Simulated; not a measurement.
Charge is removed step by step from the 7s down level of neutral oganesson, starting from [Rn] 5f14 6d10 7s(up 1, down 1) 7p6. Calculated with a radial shooting solver on a logarithmic mesh with Libxc functionals: scalar-relativistic Kohn-Sham, PBE, spin-polarised, spherical densities, finite nucleus; Fermi nuclear charge, rms radius 6.14 fm (estimated from 0.836 A^(1/3) + 0.57 fm).

removed (e)  E - E(0) (eV)  eigenvalue (eV)  E minus straight line (eV)
0                    0.000          -27.767                       0.000
0.25                 7.220          -30.046                      -0.884
0.5                 15.019          -32.397                      -1.189
0.75                23.414          -34.810                      -0.900
1                   32.418          -37.278                       0.000

Removing the whole electron costs 32.418 eV by Delta-SCF, against 27.767 eV from minus the eigenvalue at the starting occupation. Slater's transition state (half an electron removed) gives 32.397 eV. Integrating minus the eigenvalue over the occupation (Janak's theorem) gives 32.439 eV. In this scalar-relativistic scheme the density is built from large components alone, so the theorem holds only approximately. The mean slope of the eigenvalue, de/dn, is 9.51 eV per electron.

Timing: 5 timed runs behind this took 0.52 to 0.69 s of wall time each (median 0.58 s), on one thread (processor not recorded).
